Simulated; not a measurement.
The input:
Input:
```yaml
crystal:
  periodic: [false, false, false]
  atoms:
    - {symbol: Te, position_ang: [-0.00000000, -0.00000000, -0.54662571]}
    - {symbol: Cl, position_ang: [0.00000000, 0.00000000, 1.67203160]}
basis:
  gaussian:
    orbitals: STO-3G
hamiltonian:
  xc: b3lyp
total_charge: 1
```

Task: What number of basis functions does the program with B3LYP/STO-3G give?

Result: 36

Task: Estimate the total energy that B3LYP/STO-3G returns for this input, run as a closed-shell singlet without relativity. (TeCl⁺ has as many valence electrons as O₂, so its ground state is expected to be a triplet instead.)

Result: -7004.091585 Ha
